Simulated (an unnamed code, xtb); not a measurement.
## Two isomers of C4H10OSi

We compare X, `CC[SiH2]CC=O`, a singlet, with Y, `C[SiH2][C@@H](C)C=O`, a singlet. Both are isolated molecules in the gas phase, relaxed with r2SCAN-D4/def2-SVP; each stands in its lowest conformer found.

Which of the two would you expect CCSD(T)/def2-SVP + ΔMP2/def2-TZVPP electronic energies to favour?

Not settled: CCSD(T)/def2-SVP + ΔMP2/def2-TZVPP gives E(Y) − E(X) = −0.050 eV, but this leans on the basis-set step: CCSD(T) alone gives −0.036 eV.

The same difference at several levels:

```json
{"level": "GFN2-xTB", "geometry": "GFN2-xTB", "E(Y) − E(X) (eV)": "−0.085", "departure from the last row (eV)": "−0.034", "job, with rough time for the two": "optimisation"}
{"level": "HF/STO-3G", "geometry": "GFN2-xTB", "E(Y) − E(X) (eV)": "+0.015", "departure from the last row (eV)": "+0.065", "job, with rough time for the two": "single point, 0.64 s"}
{"level": "r2SCAN-D4/def2-SVP//GFN2-xTB", "geometry": "GFN2-xTB", "E(Y) − E(X) (eV)": "−0.041", "departure from the last row (eV)": "+0.010", "job, with rough time for the two": "single point, 4.6 s"}
{"level": "r2SCAN-D4/def2-SVP", "geometry": "r2SCAN-D4/def2-SVP", "E(Y) − E(X) (eV)": "−0.042", "departure from the last row (eV)": "+0.009", "job, with rough time for the two": "optimisation, 65 s"}
{"level": "HF/def2-SVP", "geometry": "r2SCAN-D4/def2-SVP", "E(Y) − E(X) (eV)": "−0.021", "departure from the last row (eV)": "+0.029", "job, with rough time for the two": "part of the CCSD(T) run"}
{"level": "MP2/def2-SVP", "geometry": "r2SCAN-D4/def2-SVP", "E(Y) − E(X) (eV)": "−0.043", "departure from the last row (eV)": "+0.007", "job, with rough time for the two": "part of the CCSD(T) run"}
{"level": "CCSD(T)/def2-SVP", "geometry": "r2SCAN-D4/def2-SVP", "E(Y) − E(X) (eV)": "−0.036", "departure from the last row (eV)": "+0.014", "job, with rough time for the two": "single point"}
{"level": "CCSD(T)/def2-SVP + ΔMP2/def2-TZVPP", "geometry": "r2SCAN-D4/def2-SVP", "E(Y) − E(X) (eV)": "−0.050", "departure from the last row (eV)": "", "job, with rough time for the two": "single point, 73 s"}
```

As drawn, both hold the same kinds of bond in the same numbers. Structure X has 1 methyl group, Y 2.

HF/STO-3G, HF/def2-SVP find them nearly level. The largest departure from CCSD(T)/def2-SVP + ΔMP2/def2-TZVPP is that of HF/STO-3G, 0.065 eV. The last row adds to CCSD(T) the change of the MP2 difference between the two basis sets, here −0.014 eV.

With thermal terms from frequencies at re-optimised GFN2-xTB minima (ideal gas, soft modes damped towards free rotors, one conformer each, 298.15 K, 1 atm): on the last row, ΔE + ΔZPE = −0.074, ΔH = −0.066, ΔG = −0.074 eV.

The correlated steps freeze 10 core orbitals. Mirror images aren't counted in ΔG. Codes used: unnamed code, xtb 6.7.1; the last row on 2 threads of Intel(R) Xeon(R) Platinum 8375C CPU @ 2.90GHz (Ice Lake) on a shared host.
